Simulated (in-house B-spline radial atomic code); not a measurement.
Spin-orbit splittings of orbital energies (j = l + 1/2 less j = l - 1/2) and ratios of mean radii (lower j over upper j) along the 27-electron series, configuration [Ar] 3d9. Computed with a radial B-spline atomic code at the basis-set limit: Dirac-Hartree-Fock, average of the configuration, finite nuclei.

For ions that NIST doesn't list, the configuration is carried over from the isoelectronic series.

```
  ion    Z  splitting of 3d (eV)  radius ratio of 3d  splitting of 2p (eV)  radius ratio of 2p  splitting of 3p (eV)  radius ratio of 3p
Rf77+  104                346.66             0.95263                7250.4             0.75502               1833.09              0.8515
Db78+  105                362.43             0.95164               7633.23              0.7489               1933.37             0.84762
Sg79+  106                378.74             0.95065               8035.58             0.74265               2038.85             0.84364
Bh80+  107                395.61             0.94964               8458.56             0.73625               2149.82             0.83956
Hs81+  108                     ?                   ?                     ?                   ?                     ?                   ?
Mt82+  109                 431.1             0.94759               9371.03             0.72302               2389.42             0.83109
Ds83+  110                449.74             0.94654               9863.17             0.71617               2518.74             0.82668
Rg84+  111                468.99             0.94549               10381.6             0.70916               2655.03             0.82215
Cn85+  112                488.87             0.94442               10927.4             0.70198               2798.55              0.8175
Fl87+  114                     ?                   ?                     ?                   ?                     ?                   ?
Mc88+  115                     ?                   ?                     ?                   ?                     ?                   ?
Lv89+  116                574.98             0.94004               13423.8             0.67147               3455.04             0.79757
Ts90+  117                598.23             0.93891                 14137             0.66336               3642.49             0.79222
Og91+  118                 622.2             0.93777               14890.7             0.65505               3840.49             0.78672
```

(1) Fill in the row of Hs81+.

(2) Fill in the row of Fl87+.

(3) Fill in the row of Mc88+.

(4) With what power of Z does the column «splitting of 2p (eV)» change over this range?

## Answers

(1) splitting of 3d (eV): 413.06; radius ratio of 3d: 0.94862; splitting of 2p (eV): 8903.46; radius ratio of 2p: 0.7297; splitting of 3p (eV): 2266.62; radius ratio of 3p: 0.83538.

(2) splitting of 3d (eV): 530.58; radius ratio of 3d: 0.94225; splitting of 2p (eV): 12108.9; radius ratio of 2p: 0.6871; splitting of 3p (eV): 3109.28; radius ratio of 3p: 0.80781.

(3) splitting of 3d (eV): 552.44; radius ratio of 3d: 0.94115; splitting of 2p (eV): 12748.8; radius ratio of 2p: 0.67938; splitting of 3p (eV): 3277.57; radius ratio of 3p: 0.80276.

(4) A fit of the logarithm of its size against log Z from Z = 104 to 118 has slope 5.70. An unscreened hydrogenic electron would give 4 at low Z; screening makes the apparent power larger near the neutral end, and relativity raises it again at high Z.

Timing: 14 timed runs behind this took 0.42 to 0.84 s of wall time each (median 0.5 s), on one thread (processor not recorded).
